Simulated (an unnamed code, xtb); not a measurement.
PBE against CCSD(T) for [BHCl]+, multiplicity 1. Each level is taken at its own relaxed geometries (xtb for GFN1-xTB, GFN2-xTB; the unnamed code for the rest; where no basis is named, def2-TZVP; correlated levels with the program's default frozen cores; DFT functionals carry a dispersion term only where D3 is named; B3LYP without a tag has the VWN-RPA local term).

The structure compared is the lowest at CCSD(T) among those that both levels reach and that pass the checks made (modes over 15 cm⁻¹, clear bonding, no singlet with degenerate open orbitals and, where defined, T1 under 0.022 for singlets or 0.03 for open shells and <S²> within 0.1 of the pure value). Its geometry at CCSD(T):

```xyz
3

B      0.1372     0.0000    -0.0303
H      1.2847     0.0000    -0.2835
Cl    -1.4218     0.0000     0.3137
```
Charge +1, spin multiplicity 1.

```json
[
 {"quantity": "mean B–H bond (Å)", "GFN1-xTB": "1.158", "GFN2-xTB": "1.161", "B3LYP/6-31G*": "1.176", "HF": "1.165", "PBE": "?", "r2SCAN": "1.174", "MP2/6-31G*": "1.175", "CCSD(T)": "1.175"},
 {"quantity": "mean Cl–B bond (Å)", "GFN1-xTB": "1.586", "GFN2-xTB": "1.513", "B3LYP/6-31G*": "1.600", "HF": "1.591", "PBE": "?", "r2SCAN": "1.592", "MP2/6-31G*": "1.588", "CCSD(T)": "1.596"},
 {"quantity": "highest mode (cm⁻¹)", "GFN1-xTB": "2716", "GFN2-xTB": "2716", "B3LYP/6-31G*": "2891", "HF": "2961", "PBE": "?", "r2SCAN": "2851", "MP2/6-31G*": "2935", "CCSD(T)": "2855"},
 {"quantity": "harmonic zero-point energy (kcal/mol)", "GFN1-xTB": "7.39", "GFN2-xTB": "7.56", "B3LYP/6-31G*": "7.70", "HF": "8.08", "PBE": "?", "r2SCAN": "7.73", "MP2/6-31G*": "7.81", "CCSD(T)": "7.74"}
]
```

Problem. Estimate the withheld PBE values from the levels shown.

Solution. 
- mean B–H bond (Å), PBE: 1.182
- mean Cl–B bond (Å), PBE: 1.599
- highest mode (cm⁻¹), PBE: 2786
- harmonic zero-point energy (kcal/mol), PBE: 7.54

PBE − CCSD(T): mean B–H bond (Å) +0.007; mean Cl–B bond (Å) +0.002; highest mode (cm⁻¹) -69; harmonic zero-point energy (kcal/mol) -0.20.

The ab initio and DFT runs are restricted. Only some starts were tried; other isomers or loose complexes may lie lower. Modes are matched by rank, not by symmetry. 

CCSD(T) is a level with limits of its own, so these are differences from it and not errors. Differences are taken before rounding.
Bonds are judged by distance (1.2 times the sum of covalent radii, 1.32 for bridging hydrogen, 1.5 where pieces are held stiffly; atoms across a flat four-ring of two O, N, S or halogen bridges, and doubly bridged s-block atoms, are not joined).
